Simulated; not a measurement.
Reaction (formal exchange of groups at a B–Sb bond): `[BH2][SbH][CH3]` + `OC=[Se]` → `BC(O)=[Se]` + `[CH3][SbH2]`

Gas-phase electronic energies from the program, PBE0-D4/def2-TZVP geometries. CCSD(T)/CBS is the MP2 limit (def2-TZVPP, def2-QZVPP) plus CCSD(T) − MP2 in def2-TZVPP, frozen cores. Functionals use def2-TZVPP. Elements past krypton have def2 core potentials. For Sb, Se outer-core shells are correlated without core-valence functions, which leaves a few kJ/mol of doubt a bond. Scalar relativity is left out up to krypton. One conformer a species, not always the lowest. Close contacts that the SMILES don't draw, and that count in the energies: Se···B 2.31 Å in `BC(O)=[Se]`.

**Question.** Is it downhill or uphill in electronic energy at CCSD(T)/CBS, and by how much? (Best estimate.)

**Answer.** The calculation gave: Downhill: ΔE = -39.2 kJ/mol.

**Question.** What do these levels give: PBE-D4, BLYP-D4, r2SCAN, r2SCAN0, SCS-MP2/def2-QZVPP, MP2/CBS(def2)? (An estimate is asked.)

**Answer.** The program gave: PBE-D4 -61.9, BLYP-D4 -52.5, r2SCAN -57.9, r2SCAN0 -53.8, SCS-MP2/def2-QZVPP -35.8, MP2/CBS(def2) -40.8 kJ/mol.

**Question.** What do rigid-rotor, harmonic-oscillator terms from PBE0-D4/def2-TZVP frequencies (298.15 K, 1 bar) make of the CCSD(T)/CBS value? (Estimate.)

**Answer.** Computed: ΔZPE = -5.4 kJ/mol, ΔH = -45.9 kJ/mol, ΔS = -13 J/(mol·K), ΔG = -42.0 kJ/mol.

Largest T1 diagnostic among the species: 0.019.

Leaving LDA and LC-ωPBE aside and taking each functional with its dispersion term where it has one, the values, not all of them listed here, spread over 21.7 kJ/mol, from PBE-D4 to BHLYP-D4. LDA lies −16.9 kJ/mol from PBE without D4. In def2-TZVPP, CCSD(T) changes the Hartree–Fock value by −22.4 kJ/mol (the triples alone add −4.3 kJ/mol) and MP2 changes it by −23.9 kJ/mol.

Wall-clock times of runs on species here (5 to 9 atoms): BLYP-D4/def2-TZVPP single point (4 runs), 1 to 2.5 s each; LC-wPBE/def2-TZVPP single point (3 runs), 1.4 to 2.9 s each; BHLYP-D4/def2-TZVPP single point (4 runs), 1.6 to 3.3 s each; MP2/def2-QZVPP single point (4 runs), 9 to 21 s each; PBE0-D4/def2-TZVP relaxation (4 runs), 7 to 27 s each; PBE0-D4/def2-TZVP vibrational analysis (4 runs), 37 s to 1.9 min each. They ran on 2 threads of various Arm Neoverse and Intel Xeon processors (where recorded). Some hosts were shared with other jobs. The program was a development build.
